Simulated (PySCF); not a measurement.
A PySCF script (with the pyscf-properties extension) for the NMR shieldings of SMILES Br[Si@@H](B(C)C)C1CC1, C₅H₁₂BBrSi, on a GFN2-xTB geometry:

```python
import basis_set_exchange as bse
import numpy as np
from pyscf import gto, dft
from pyscf.prop import nmr

atoms = """
C    -2.735946   -1.267864   -0.289608
B    -1.532515   -0.272320   -0.142431
C    -1.781559    1.212452    0.311503
Si    0.294679   -0.889227   -0.514245
Br    0.455842   -3.104419   -0.046382
C     1.660371   -0.109820    0.529967
C     2.015054    1.329311    0.285545
C     2.980521    0.255316   -0.086851
H    -2.650950   -1.926804   -1.153597
H    -3.717704   -0.798656   -0.312362
H    -2.726987   -1.938935    0.573439
H    -1.046296    1.567865    1.033286
H    -2.773295    1.397472    0.719394
H    -1.674385    1.865774   -0.557719
H     0.757910   -0.876638   -1.912100
H     1.709122   -0.428658    1.566589
H     2.244748    1.958488    1.133194
H     1.508523    1.854964   -0.511593
H     3.874840    0.135515    0.506512
H     3.132881    0.046863   -1.135577
"""
names = dict.fromkeys(["C", "B", "Si", "Br", "H"], "pcSseg-1")
basis = {el: gto.basis.parse(bse.get_basis(n, elements=[el], fmt="nwchem")) for el, n in names.items()}
mol = gto.M(atom=atoms, basis=basis, charge=0, verbose=0)
mf = dft.RKS(mol, xc="PBE0")
mf.grids.level = 2
mf.grids.alignment = dft.numint.BLKSIZE   # the property module wants whole blocks of grid points
mf.conv_tol = 1e-9
mf.kernel()

calc = nmr.RKS(mf)   # GIAO
C = mf.mo_coeff
Co = C[:, mf.mo_occ > 0]
resp = mf.gen_response(singlet=True, hermi=2)
def vind(x):   # induced exchange potential for any number of trial vectors
    d = np.einsum("pi,xij,qj->xpq", C, 2 * x.reshape(-1, C.shape[1], Co.shape[1]), Co, optimize=True)
    return np.einsum("xpq,pi,qj->xij", resp(d - d.transpose(0, 2, 1)), C, Co, optimize=True).ravel()
mo1, _ = nmr.rhf.solve_mo1(calc, with_cphf=vind)
sigma = calc.kernel(mo1)
for i, s in enumerate(sigma):   # ppm
    w = np.linalg.eigvalsh((s + s.T) / 2)
    print("%2d %-2s iso %8.1f  s11 %8.1f  s22 %8.1f  s33 %8.1f" % (i, mol.atom_pure_symbol(i), w.mean(), *w))
```

Q: Give the expected output.

A: 
```
 0 C  iso    161.3  s11    133.1  s22    168.3  s33    182.4
 1 B  iso     -6.7  s11    -75.8  s22    -69.4  s33    125.2
 2 C  iso    163.6  s11    136.2  s22    173.8  s33    181.0
 3 Si iso    344.2  s11    265.7  s22    348.8  s33    418.2
 4 Br iso   2769.5  s11   2534.5  s22   2869.3  s33   2904.6
 5 C  iso    184.1  s11    152.3  s22    179.6  s33    220.5
 6 C  iso    183.6  s11    158.6  s22    179.1  s33    213.2
 7 C  iso    178.9  s11    147.0  s22    175.8  s33    213.7
 8 H  iso     29.7  s11     24.9  s22     31.2  s33     33.1
 9 H  iso     30.1  s11     26.2  s22     29.0  s33     35.1
10 H  iso     30.2  s11     25.1  s22     31.4  s33     34.3
11 H  iso     29.7  s11     24.8  s22     30.3  s33     34.0
12 H  iso     30.0  s11     26.2  s22     28.9  s33     34.8
13 H  iso     30.7  s11     26.0  s22     30.5  s33     35.6
14 H  iso     26.8  s11     22.6  s22     26.9  s33     31.1
15 H  iso     31.6  s11     24.9  s22     29.4  s33     40.5
16 H  iso     30.9  s11     25.3  s22     26.2  s33     41.2
17 H  iso     31.5  s11     26.3  s22     28.4  s33     39.7
18 H  iso     30.8  s11     25.1  s22     26.1  s33     41.1
19 H  iso     31.2  s11     25.5  s22     28.5  s33     39.6
```

These numbers come from an equivalent density-fitted implementation of the same equations, which agrees with the script to about 0.01 ppm for H and up to a few tenths of a ppm for heavy atoms, so last digits may differ.

Relativistic effects, spin–orbit coupling among them, are left out; they matter for Br and for the light atoms bonded to it.

Size and cost of the density-fitted run: 227 basis functions, 110 s wall time on 1 thread of an Arm Neoverse N1, shared host; peak memory 1 GiB.
